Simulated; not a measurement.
Consider the substitution at a C–C bond: `CNC(C)C` + `C[NH][SnH2][OH]` → `C[N](C)[SnH2][OH]` + `CCNC`.

Computed with an electronic-structure code on PBE0-D4/def2-TZVP structures; ΔE is electronic, products minus reactants. CBS: MP2 limit from def2 TZ/QZ plus the TZ coupled-cluster correction, frozen cores. DFT in def2-TZVPP. B3LYP here is the variant with VWN-RPA as its local correlation; programs differ in this. Elements past krypton have def2 core potentials. For Sn outer-core shells are correlated without core-valence functions, which leaves a few kJ/mol of doubt a bond. Each species was taken in one conformer, which may not be the lowest.

```csv
level,ΔE (kJ/mol),difference from CCSD(T)/CBS
PBE-D4,31.7,-4.0
r2SCAN-D4,34.2,-1.5
PBE0-D4,33.3,-2.4
B3LYP-D4,31.4,-4.3
ωB97X-V,34.3,-1.4
ωB97M-V,36.1,0.4
B2PLYP,33.4,-2.3
PBE,31.7,-4.0
r2SCAN,34.1,-1.6
PBE0,33.3,-2.4
B3LYP,31.5,-4.2
HF/def2-TZVPP,32.4,-3.3
MP2/def2-TZVPP,36.3,0.6
SCS-MP2/def2-TZVPP,34.5,-1.2
CCSD/def2-TZVPP,35.1,-0.6
CCSD(T)/def2-TZVPP,35.2,-0.5
HF/def2-QZVPP,32.2,-3.5
MP2/def2-QZVPP,36.4,0.7
SCS-MP2/def2-QZVPP,34.8,-0.9
HF/CBS(def2),32.1,-3.6
MP2/CBS(def2),36.7,1.0
CCSD/CBS(def2),35.5,-0.2
CCSD(T)/CBS,35.7,0
```

Largest T1 diagnostic among the species: 0.013.

CCSD(T)/CBS has its own doubt, a few kJ/mol and more with outer-core shells, so smaller differences from it don't rank the levels.

Wall times of runs on species here (11 to 16 atoms): PBE-D4/def2-TZVPP single point (4 runs), 1.8 to 2.9 s each on 2 to 4 threads, plus one NVIDIA H100 GPU for one of the runs; PBE0-D4/def2-TZVP vibrational analysis (2 runs), 2 to 3.5 min each on 4 threads. They ran on AMD EPYC 7R13 or Arm Neoverse V1 (where recorded). Some hosts and some GPUs were shared with other jobs. The program was a development build.
